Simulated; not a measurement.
The numbers below are computed, except where a source is named.
All-electron atom: Np II in [Rn] 5f4 6d1 7s1.

Code: a radial shooting solver on a logarithmic mesh with Libxc functionals. Model: Dirac Kohn-Sham, PBE, spin-unpolarised, spherical densities, point nucleus; open shells fill j = l - 1/2 first.

Energy parts (hartree):
total: -28879.2594
kinetic: 35663.9191
electron-nucleus: -74784.3148
Hartree: 10729.4021
exchange-correlation: -488.2658

Orbitals (lengths in bohr, moments of r in powers of bohr; r(90%) holds 90 % of the orbital's charge):
orbital	occ.	eigenvalue (hartree)	r(90%)	<r^2>	<1/r>	<r>	small-component weight
1s1/2	2	-4371.130	0.0249	0.0002534	125.5	0.01342	1.31e-01
2s1/2	2	-819.8508	0.0880	0.003728	31.79	0.05555	3.09e-02
2p1/2	2	-790.5802	0.0762	0.002565	31.66	0.04493	3.10e-02
2p3/2	4	-642.0334	0.0899	0.003729	23.07	0.05531	2.61e-02
3s1/2	2	-207.8549	0.214	0.02413	11.54	0.1447	1.06e-02
3p1/2	2	-194.6035	0.206	0.02167	11.43	0.1359	1.06e-02
3p3/2	4	-160.2760	0.232	0.02778	9.158	0.1546	9.13e-03
3d3/2	4	-139.4864	0.207	0.02082	9.062	0.1332	9.02e-03
3d5/2	6	-132.5689	0.214	0.02244	8.610	0.1387	8.66e-03
4s1/2	2	-53.48603	0.450	0.1117	4.945	0.3143	3.87e-03
4p1/2	2	-47.50620	0.453	0.1113	4.829	0.3126	3.77e-03
4p3/2	4	-38.50774	0.505	0.1386	4.049	0.3493	3.21e-03
4d3/2	4	-29.04358	0.512	0.1377	3.870	0.3456	3.00e-03
4d5/2	6	-27.39542	0.527	0.1463	3.711	0.3566	2.86e-03
4f5/2	6	-14.95287	0.534	0.1392	3.449	0.3448	2.52e-03
4f7/2	8	-14.51936	0.542	0.1434	3.389	0.3502	2.47e-03
5s1/2	2	-12.12386	0.922	0.4774	2.199	0.6534	1.26e-03
5p1/2	2	-9.78766	0.966	0.5180	2.086	0.6791	1.16e-03
5p3/2	4	-7.63145	1.08	0.6454	1.796	0.7583	9.66e-04
5d3/2	4	-4.22300	1.23	0.8148	1.574	0.8470	7.71e-04
5d5/2	6	-3.90254	1.27	0.8696	1.514	0.8750	7.28e-04
6s1/2	2	-2.03967	2.05	2.320	0.9262	1.441	3.06e-04
6p1/2	2	-1.36306	2.32	2.919	0.8187	1.611	2.43e-04
6p3/2	4	-1.01225	2.68	3.863	0.6964	1.852	1.84e-04
5f5/2	4	-0.38341	2.26	2.402	0.9697	1.390	3.25e-04
5f7/2	0	-0.34820	2.35	2.580	0.9415	1.436	3.09e-04
7s1/2	1	-0.34420	5.36	15.49	0.3380	3.719	4.51e-05
6d3/2	1	-0.29905	4.39	9.505	0.4485	2.854	7.48e-05
6d5/2	0	-0.27675	4.62	10.54	0.4247	3.004	6.70e-05

The highest occupied level is 6d3/2 at -8.138 eV. The configuration is held as typed, so some empty levels lie below it. Summed over all electrons, <r^2> = 78.45 bohr^2, which gives a Langevin (diamagnetic) susceptibility term of -62.1 x 10^-6 cm^3/mol. The density falls to 0.001 e/bohr^3 at r = 4.73 bohr.

Time and hardware: the calculation behind this took 0.31 s of wall time on one thread (processor not recorded).
